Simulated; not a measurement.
Results of a calculation; reference values are marked as such.
All-electron atom: the darmstadtium ion Ds0.4+ in [Rn] 5f14 6d9 7s0.6 (fractional occupations, a model configuration).

Level of theory: Dirac Kohn-Sham, PBEsol, spin-unpolarised, spherical densities, point nucleus; open shells fill j = l - 1/2 first (a radial shooting solver on a logarithmic mesh with Libxc functionals).

Energy parts (hartree):
total: -45184.1258
kinetic: 64553.6723
electron-nucleus: -125255.7694
Hartree: 16187.5619
exchange-correlation: -669.5907

Orbitals (lengths in bohr, moments of r in powers of bohr; r(max) is where P^2 peaks; r(90%) holds 90 % of the orbital's charge):
orbital	occ.	eigenvalue (hartree)	r(max)	<r>	r(90%)	small-component weight
1s1/2	2	-6741.080	0.005467	0.01008	0.0192	1.99e-01
2s1/2	2	-1357.634	0.03565	0.04146	0.0670	4.89e-02
2p1/2	2	-1314.074	0.02363	0.03248	0.0568	4.90e-02
2p3/2	4	-952.8995	0.03534	0.04557	0.0743	3.74e-02
3s1/2	2	-361.4129	0.1026	0.1098	0.164	1.71e-02
3p1/2	2	-342.1439	0.09375	0.1020	0.156	1.71e-02
3p3/2	4	-255.1401	0.1165	0.1253	0.188	1.36e-02
3d3/2	4	-227.8989	0.08818	0.1069	0.167	1.35e-02
3d5/2	6	-212.7758	0.09377	0.1133	0.175	1.28e-02
4s1/2	2	-101.9406	0.2274	0.2359	0.339	6.62e-03
4p1/2	2	-92.94255	0.2223	0.2322	0.337	6.50e-03
4p3/2	4	-68.34233	0.2642	0.2751	0.397	5.17e-03
4d3/2	4	-55.17874	0.2502	0.2667	0.394	4.94e-03
4d5/2	6	-51.15319	0.2610	0.2782	0.410	4.66e-03
4f5/2	6	-33.85054	0.2139	0.2578	0.393	4.31e-03
4f7/2	8	-32.67560	0.2185	0.2631	0.400	4.20e-03
5s1/2	2	-25.82843	0.4544	0.4689	0.660	2.47e-03
5p1/2	2	-21.93126	0.4603	0.4786	0.679	2.35e-03
5p3/2	4	-14.99259	0.5398	0.5642	0.799	1.81e-03
5d3/2	4	-9.55666	0.5599	0.5998	0.865	1.57e-03
5d5/2	6	-8.57080	0.5826	0.6260	0.903	1.46e-03
5f5/2	6	-2.23509	0.6352	0.7455	1.13	1.02e-03
5f7/2	8	-2.03838	0.6482	0.7642	1.16	9.81e-04
6s1/2	2	-4.46590	0.9106	0.9742	1.37	7.03e-04
6p1/2	2	-3.13056	0.9635	1.051	1.50	6.03e-04
6p3/2	4	-1.78028	1.165	1.300	1.87	3.97e-04
6d3/2	4	-0.38346	1.444	1.820	2.79	2.01e-04
6d5/2	5	-0.29351	1.543	1.992	3.09	1.67e-04
7s1/2	0.6	-0.40968	2.200	2.577	3.77	9.47e-05

The highest occupied level is 6d5/2 at -7.987 eV. The density falls to 0.001 e/bohr^3 at r = 4.29 bohr.

The run behind this needed 0.19 s on one thread (processor not recorded).
